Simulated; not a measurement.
Reaction (formal exchange of groups at a C–C bond): `C#CCNC#C` + `C#[C][GaH][CH3]` → `C#[C][Ga]([CH3])[C]#C` + `C#CNC`

Program: an electronic-structure code. Geometries: PBE0-D4/def2-TZVP. ΔE: electronic, gas phase. CCSD(T)/CBS adds triple-zeta CCSD(T) − MP2 to the extrapolated MP2 energy (def2 sets, frozen cores). Functionals use def2-TZVPP. B3LYP here is the variant with VWN-RPA as its local correlation; programs differ in this. For Ga outer-core shells are correlated without core-valence functions, which leaves a few kJ/mol of doubt a bond. Scalar relativity is left out up to krypton. One conformer a species, not always the lowest.

`C#CCNC#C`:

```xyz
11

C    -1.236   -2.093    0.480
C    -1.139   -0.924    0.231
C    -1.001    0.489   -0.107
N     0.208    0.815   -0.857
C     1.372    0.812   -0.191
C     2.403    0.864    0.425
H    -1.318   -3.129    0.710
H    -1.862    0.810   -0.699
H    -0.998    1.091    0.804
H     0.252    0.361   -1.758
H     3.319    0.905    0.963
```

`C#[C][GaH][CH3]`:

Cartesian coordinates in Å:
```
C 1.156 -2.465 -0.277
C 0.964 -1.284 -0.093
Ga 0.636 0.590 0.198
C -1.213 1.217 0.050
H 1.328 -3.505 -0.439
H 1.875 1.488 0.527
H -1.858 0.625 0.704
H -1.320 2.271 0.303
H -1.568 1.063 -0.973
```

`C#[C][Ga]([CH3])[C]#C`:

Cartesian coordinates in Å:
```
C -2.214 -1.314 1.696
C -1.348 -0.801 1.026
Ga 0.045 0.036 0.012
C 1.375 1.173 0.871
C 0.049 -0.309 -1.871
C 0.082 -0.506 -3.064
H -2.981 -1.771 2.279
H 0.880 1.996 1.392
H 1.923 0.599 1.623
H 2.084 1.582 0.151
H 0.104 -0.685 -4.115
```

`C#CNC`:

Cartesian coordinates in Å:
```
C 1.414 1.689 -0.048
C 0.738 0.758 0.306
N 0.020 -0.310 0.670
C -0.792 -0.966 -0.340
H 2.021 2.507 -0.350
H -0.423 -0.222 1.572
H -1.219 -1.875 0.086
H -0.156 -1.247 -1.179
H -1.603 -0.332 -0.717
```

```json
{"level": "PBE-D4", "ΔE (kJ/mol)": "-58.3", "difference from CCSD(T)/CBS": "12.5"}
{"level": "r2SCAN-D4", "ΔE (kJ/mol)": "-64.1", "difference from CCSD(T)/CBS": "6.7"}
{"level": "PBE0-D4", "ΔE (kJ/mol)": "-60.5", "difference from CCSD(T)/CBS": "10.3"}
{"level": "B3LYP-D4", "ΔE (kJ/mol)": "-63.4", "difference from CCSD(T)/CBS": "7.4"}
{"level": "ωB97X-V", "ΔE (kJ/mol)": "-63.1", "difference from CCSD(T)/CBS": "7.7"}
{"level": "ωB97M-V", "ΔE (kJ/mol)": "-64.0", "difference from CCSD(T)/CBS": "6.8"}
{"level": "B2PLYP", "ΔE (kJ/mol)": "-68.7", "difference from CCSD(T)/CBS": "2.1"}
{"level": "PBE", "ΔE (kJ/mol)": "-58.9", "difference from CCSD(T)/CBS": "11.9"}
{"level": "r2SCAN", "ΔE (kJ/mol)": "-64.3", "difference from CCSD(T)/CBS": "6.5"}
{"level": "PBE0", "ΔE (kJ/mol)": "-60.9", "difference from CCSD(T)/CBS": "9.9"}
{"level": "B3LYP", "ΔE (kJ/mol)": "-64.3", "difference from CCSD(T)/CBS": "6.5"}
{"level": "HF/def2-TZVPP", "ΔE (kJ/mol)": "-70.9", "difference from CCSD(T)/CBS": "-0.1"}
{"level": "MP2/def2-TZVPP", "ΔE (kJ/mol)": "-73.6", "difference from CCSD(T)/CBS": "-2.8"}
{"level": "SCS-MP2/def2-TZVPP", "ΔE (kJ/mol)": "-73.3", "difference from CCSD(T)/CBS": "-2.5"}
{"level": "CCSD/def2-TZVPP", "ΔE (kJ/mol)": "-71.9", "difference from CCSD(T)/CBS": "-1.1"}
{"level": "CCSD(T)/def2-TZVPP", "ΔE (kJ/mol)": "-72.4", "difference from CCSD(T)/CBS": "-1.6"}
{"level": "HF/def2-QZVPP", "ΔE (kJ/mol)": "-70.7", "difference from CCSD(T)/CBS": "0.1"}
{"level": "MP2/def2-QZVPP", "ΔE (kJ/mol)": "-72.6", "difference from CCSD(T)/CBS": "-1.8"}
{"level": "SCS-MP2/def2-QZVPP", "ΔE (kJ/mol)": "-72.4", "difference from CCSD(T)/CBS": "-1.6"}
{"level": "HF/CBS(def2)", "ΔE (kJ/mol)": "-70.7", "difference from CCSD(T)/CBS": "0.1"}
{"level": "MP2/CBS(def2)", "ΔE (kJ/mol)": "-72.0", "difference from CCSD(T)/CBS": "-1.2"}
{"level": "CCSD/CBS(def2)", "ΔE (kJ/mol)": "-70.3", "difference from CCSD(T)/CBS": "0.5"}
{"level": "CCSD(T)/CBS", "ΔE (kJ/mol)": "-70.8", "difference from CCSD(T)/CBS": "0"}
```

Largest T1 diagnostic among the species: 0.013.

CCSD(T)/CBS has its own doubt, a few kJ/mol and more with outer-core shells, so smaller differences from it don't rank the levels.

Wall-clock times of runs on species here (9 to 11 atoms): PBE-D4/def2-TZVPP single point (4 runs), 1.9 to 3.1 s each; B3LYP-D4/def2-TZVPP single point (4 runs), 2.8 to 6.5 s each; wB97X-V/def2-TZVPP single point (4 runs), 5.5 to 10 s each; wB97M-V/def2-TZVPP single point (4 runs), 6.5 to 15 s each; PBE0-D4/def2-TZVP relaxation (4 runs), 15 to 67 s each; CCSD(T)/def2-TZVPP single point (4 runs), 27 s to 5.7 min each. They ran on 2 to 4 threads of Arm Neoverse V1 (where recorded). Some hosts were shared with other jobs. The program was a development build.
